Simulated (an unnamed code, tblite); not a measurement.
Cost and result up the ladder for CH30Ge19, a nanocrystal cut from the lattice of germanium (1 of the caps CH3) (50 atoms). Charge 0, multiplicity 1. Geometry: r2SCAN-D4/def2-SVP.

Cartesian coordinates in Å:
```
Ge 2.8843 -0.9633 2.7876
Ge 2.6344 2.7446 1.5973
Ge 1.2129 -3.8991 0.5897
Ge 0.9026 -0.1110 -0.5425
Ge -0.6770 -3.0335 -2.7124
Ge -2.3296 -1.9966 0.8103
Ge -0.9328 0.7968 -3.9393
Ge -0.6774 0.9067 2.9647
Ge -2.5964 1.7785 -0.4056
Ge 0.6843 3.6414 -1.8139
Ge 2.0661 -3.2502 2.7690
Ge 1.3983 0.6479 1.7218
Ge 1.5333 4.4791 0.3019
Ge -1.9016 -1.1936 3.0671
Ge -0.2591 -2.2533 -0.4415
Ge -0.5214 1.5295 -1.6516
Ge -1.8538 -1.4430 -4.1214
Ge -3.7784 -0.3412 -0.2298
Ge -2.1627 2.4986 1.8779
C 2.5855 -0.3183 -1.5542
H 3.1819 -0.5244 4.2367
H 4.2228 -0.9277 2.0175
H 3.9920 2.4360 0.9286
H 2.9350 3.2629 3.0191
H 2.4168 -4.0932 -0.3582
H 0.4912 -5.2590 0.6926
H 3.1187 0.6438 -1.6050
H 3.2355 -1.0582 -1.0616
H 2.3725 -0.6602 -2.5791
H 0.6977 -3.3176 -3.3568
H -1.4462 -4.3706 -2.6746
H -3.0583 -3.3592 0.8729
H 0.4240 0.8187 -4.6769
H -1.8564 1.8038 -4.6559
H -0.3552 1.3908 4.3976
H -3.4948 2.8173 -1.1164
H 1.8877 3.4079 -2.7536
H -0.2114 4.7077 -2.4786
H 3.2247 -4.1968 3.1538
H 0.9620 -3.4166 3.8288
H 2.5465 5.6105 0.0194
H 0.3802 5.0856 1.1220
H -1.1445 -2.2439 3.9030
H -3.2594 -0.9343 3.7571
H -3.3470 -1.4223 -3.7476
H -1.7501 -1.9075 -5.5912
H -4.2801 -0.8203 -1.6059
H -5.0137 -0.1361 0.6750
H -1.5815 3.9255 1.9152
H -3.5024 2.5171 2.6470
```

The unnamed code on 11 threads of AMD EPYC 7R13 on a shared host and a whole NVIDIA H100 80GB HBM3. Times are rough, summed over both states, and most runs start from the orbitals of an earlier one. PBE0-D4/def2-TZVP serves as the yardstick here, not as an exact answer. The other state is a triplet.

The xTB rows come from tblite. Single mean-field runs in def2-TZVP are fitted with def2-universal-jkfit. HOMO above LUMO, or a gap near zero within one spin, warns that the state may not be the lowest or that an electron is smeared out.

xTB has no spin-polarisation term.

```
                          level  functions  wall time
                       GFN2-xTB        205          -
                       GFN1-xTB        235          -
 PBE-D4/def2-TZVP (with forces)       1123       37 s
PBE0-D4/def2-TZVP (with forces)       1123       78 s
```

Problem. Estimate what each level gives for the vertical triplet (eV).

Solution. 
```json
{"level": "GFN2-xTB", "vertical triplet (eV)": "3.89", "difference from PBE0-D4/def2-TZVP (eV)": "-0.66", "remarks": "–"}
{"level": "GFN1-xTB", "vertical triplet (eV)": "3.04", "difference from PBE0-D4/def2-TZVP (eV)": "-1.50", "remarks": "–"}
{"level": "PBE-D4/def2-TZVP (with forces)", "vertical triplet (eV)": "4.00", "difference from PBE0-D4/def2-TZVP (eV)": "-0.54", "remarks": "gap within one spin near zero (triplet)"}
{"level": "PBE0-D4/def2-TZVP (with forces)", "vertical triplet (eV)": "4.54", "difference from PBE0-D4/def2-TZVP (eV)": "0.00", "remarks": "–"}
```

Wall-clock times with 50 atoms in the input: PBE-D4/def2-TZVP single point in the unnamed code (2 runs), 9.5 to 28 s each on one NVIDIA H100 GPU, with 11 threads; PBE0-D4/def2-TZVP single point in the unnamed code (2 runs), 20 to 59 s each on one NVIDIA H100 GPU, with 11 threads. They ran on 11 threads of AMD EPYC 7R13, plus one NVIDIA H100 GPU. The times give a sense of scale, and aren't a controlled comparison. The machines were shared, so the times are rough. The unnamed code was a development build.
